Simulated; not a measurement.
One composition, many first guesses: H9Si4, drawn as [SiH2][SiH]([SiH3])[SiH3]. Multiplicity 2 throughout.

Start A:

```xyz
13

Si     0.0570     2.4463     0.1557
Si    -0.0141     0.2431    -0.4771
Si    -1.8423    -1.0803     0.1319
Si     2.0071    -0.8068    -0.0029
H     -0.6871     3.4975    -0.5466
H     -0.1202     2.7833     1.5724
H     -0.0861     0.3591    -1.9581
H     -2.7435    -0.4875     1.1250
H     -1.3781    -2.3500     0.7043
H     -2.6590    -1.4225    -1.0371
H      2.4900    -1.6218    -1.1206
H      3.0790     0.1421     0.3019
H      1.8974    -1.7024     1.1509
```
Charge 0, spin multiplicity 2.

Level of theory: B3LYP (VWN5)/def2-TZVP, unrestricted.

|  | start | first stationary point | final structure | point group; torsions Si3-Si2-Si4-H11, Si4-Si2-Si3-H8 (°) | ΔE (kcal/mol) |
|---|---|---|---|---|---|
| A | torsions set: Si3-Si2-Si4-H11 = 90 deg, Si4-Si2-Si3-H8 = 120 deg | minimum | same bonds | C1; 56, 61 | 0.0 |
| B | flat 2D drawing taken as the geometry | no bound minimum reached | separated H7Si4 + H2 (closest contact H···H 5.8 Å) | Cs | 107.8 |
| C | reference geometry (rough xTB geometry) | minimum | same bonds | C1; 56, -59 | 0.0 |
| D | torsions set: Si3-Si2-Si4-H11 = 60 deg, Si4-Si2-Si3-H8 = -60 deg | minimum | same bonds | C1; 56, -59 | 0.0 |
| E | torsions set: Si3-Si2-Si4-H11 = 0 deg, Si4-Si2-Si3-H8 = 60 deg | minimum | same bonds | C1; 56, 61 | 0.0 |
| F | torsions set: Si3-Si2-Si4-H11 = 60 deg, Si4-Si2-Si3-H8 = 0 deg | minimum | same bonds | C1; 56, -59 | 0.0 |
| G | torsions set: Si3-Si2-Si4-H11 = 180 deg, Si4-Si2-Si3-H8 = 180 deg | minimum | same bonds | C1; 176, -179 | 0.0 |

ΔE is the electronic energy of the final structure above the lowest one found. Bonds are judged by distance (1.2 times the sum of covalent radii, 1.32 for bridging hydrogen, 1.5 where pieces are held stiffly; atoms across a flat four-ring of two O, N, S or halogen bridges, and doubly bridged s-block atoms, are not joined). An optimiser finds the nearest stationary point, so a lower structure may exist.
B: Symmetry kept all atoms in one plane, and the final structure is a saddle with two imaginary modes (432i and 233i cm⁻¹), so its ΔE is not the energy of losing H2 to give a relaxed H7Si4. Which piece holds the spin is not read from the run.
